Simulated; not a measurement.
Co(trop)3 (C₂₁H₁₅CoO₆). The state is a singlet with charge 0. Geometry r2SCAN-D4/def2-SVP.

Cartesian coordinates in Å:
```
Co 0.0037 0.0024 0.0042
O 1.7561 0.6645 0.1394
C 2.5358 0.1859 -0.7636
C 3.8876 0.5962 -0.7872
C 4.9230 0.2328 -1.6445
C 4.9199 -0.6458 -2.7334
C 3.8336 -1.3821 -3.2186
C 2.5178 -1.4363 -2.7658
C 1.8947 -0.7657 -1.6896
O 0.6471 -0.9773 -1.4635
H 4.1214 1.3119 0.0079
H 5.8846 0.7124 -1.4288
H 5.8695 -0.7708 -3.2625
H 4.0444 -2.0158 -4.0876
H 1.8271 -2.0919 -3.3063
O -0.5945 1.0579 1.4382
C -1.0177 2.2110 1.0594
C -1.5024 3.1147 2.0314
C -2.0086 4.4041 1.8878
C -2.1836 5.1760 0.7340
C -1.8746 4.8088 -0.5802
C -1.3312 3.6248 -1.0723
C -0.9361 2.4505 -0.3932
O -0.4554 1.4710 -1.0727
H -1.4577 2.7026 3.0449
H -2.3163 4.8813 2.8252
H -2.6076 6.1749 0.8748
H -2.0901 5.5648 -1.3438
H -1.1715 3.5565 -2.1534
O 0.3797 -1.4570 1.1253
C -0.6269 -2.2439 1.2655
C -0.4897 -3.3914 2.0785
C -1.4118 -4.3865 2.3929
C -2.7437 -4.5350 1.9911
C -3.4707 -3.6830 1.1524
C -3.0792 -2.5065 0.5185
C -1.8386 -1.8305 0.5341
O -1.7127 -0.7457 -0.1438
H 0.5116 -3.4790 2.5129
H -1.0297 -5.1704 3.0567
H -3.2741 -5.4122 2.3738
H -4.5078 -3.9817 0.9617
H -3.8254 -1.9968 -0.1000
```

Single mean-field runs in def2-SVP, def2-TZVP are fitted with def2-universal-jkfit. The restricted singlet is unstable towards broken spin symmetry in Hartree–Fock (as tested in another run); at PBE-D4/def2-SVP, PBE-D4/def2-TZVP, r2SCAN-D4/def2-TZVP, PBE0-D4/def2-TZVP and others this wasn't settled.

(1) Estimate the orbital energies around the gap (eV) with PBE-D4/def2-SVP, PBE-D4/def2-TZVP, r2SCAN-D4/def2-TZVP, PBE0-D4/def2-TZVP, ωB97M-V/def2-TZVP.

## Answers

(1) 
```json
{"orbital": "HOMO−5", "PBE-D4/def2-SVP": "-5.89", "PBE-D4/def2-TZVP": "-5.95", "r2SCAN-D4/def2-TZVP": "-6.27", "PBE0-D4/def2-TZVP": "-7.72", "ωB97M-V/def2-TZVP": "-9.90"}
{"orbital": "HOMO−4", "PBE-D4/def2-SVP": "-5.89", "PBE-D4/def2-TZVP": "-5.95", "r2SCAN-D4/def2-TZVP": "-6.27", "PBE0-D4/def2-TZVP": "-7.72", "ωB97M-V/def2-TZVP": "-9.90"}
{"orbital": "HOMO−3", "PBE-D4/def2-SVP": "-5.20", "PBE-D4/def2-TZVP": "-5.27", "r2SCAN-D4/def2-TZVP": "-5.64", "PBE0-D4/def2-TZVP": "-7.52", "ωB97M-V/def2-TZVP": "-9.86"}
{"orbital": "HOMO−2", "PBE-D4/def2-SVP": "-5.08", "PBE-D4/def2-TZVP": "-5.13", "r2SCAN-D4/def2-TZVP": "-5.40", "PBE0-D4/def2-TZVP": "-6.09", "ωB97M-V/def2-TZVP": "-7.95"}
{"orbital": "HOMO−1", "PBE-D4/def2-SVP": "-4.69", "PBE-D4/def2-TZVP": "-4.74", "r2SCAN-D4/def2-TZVP": "-5.06", "PBE0-D4/def2-TZVP": "-6.04", "ωB97M-V/def2-TZVP": "-7.94"}
{"orbital": "HOMO", "PBE-D4/def2-SVP": "-4.69", "PBE-D4/def2-TZVP": "-4.74", "r2SCAN-D4/def2-TZVP": "-5.06", "PBE0-D4/def2-TZVP": "-6.04", "ωB97M-V/def2-TZVP": "-7.93"}
{"orbital": "LUMO", "PBE-D4/def2-SVP": "-2.72", "PBE-D4/def2-TZVP": "-2.75", "r2SCAN-D4/def2-TZVP": "-2.48", "PBE0-D4/def2-TZVP": "-1.78", "ωB97M-V/def2-TZVP": "0.11"}
{"orbital": "LUMO+1", "PBE-D4/def2-SVP": "-2.72", "PBE-D4/def2-TZVP": "-2.75", "r2SCAN-D4/def2-TZVP": "-2.47", "PBE0-D4/def2-TZVP": "-1.73", "ωB97M-V/def2-TZVP": "0.17"}
{"orbital": "LUMO+2", "PBE-D4/def2-SVP": "-2.44", "PBE-D4/def2-TZVP": "-2.53", "r2SCAN-D4/def2-TZVP": "-2.43", "PBE0-D4/def2-TZVP": "-1.72", "ωB97M-V/def2-TZVP": "0.18"}
{"orbital": "LUMO+3", "PBE-D4/def2-SVP": "-2.43", "PBE-D4/def2-TZVP": "-2.52", "r2SCAN-D4/def2-TZVP": "-2.43", "PBE0-D4/def2-TZVP": "-1.72", "ωB97M-V/def2-TZVP": "0.18"}
{"orbital": "LUMO+4", "PBE-D4/def2-SVP": "-2.43", "PBE-D4/def2-TZVP": "-2.50", "r2SCAN-D4/def2-TZVP": "-2.39", "PBE0-D4/def2-TZVP": "-1.62", "ωB97M-V/def2-TZVP": "0.31"}
{"orbital": "LUMO+5", "PBE-D4/def2-SVP": "-2.42", "PBE-D4/def2-TZVP": "-2.50", "r2SCAN-D4/def2-TZVP": "-2.39", "PBE0-D4/def2-TZVP": "-1.62", "ωB97M-V/def2-TZVP": "0.31"}
```

Wall-clock times with 43 atoms in the input: PBE-D4/def2-SVP single point, 4.5 s; PBE-D4/def2-TZVP single point, 9 s; r2SCAN-D4/def2-TZVP single point, 9.5 s; PBE0-D4/def2-TZVP single point, 11 s; wB97M-V/def2-TZVP single point, 12 s. They ran on one NVIDIA H100 GPU, with 4 threads of AMD EPYC 7R13. Launch command: `dft run in.yaml --threads 4 --pin off --events-out ev --progress --plain --max-ram 46080MiB --backend cuda --devices 0, --max-vram 37GiB`. This isn't a like-for-like benchmark. The hosts and some GPUs were shared with other jobs. The program was a development build.
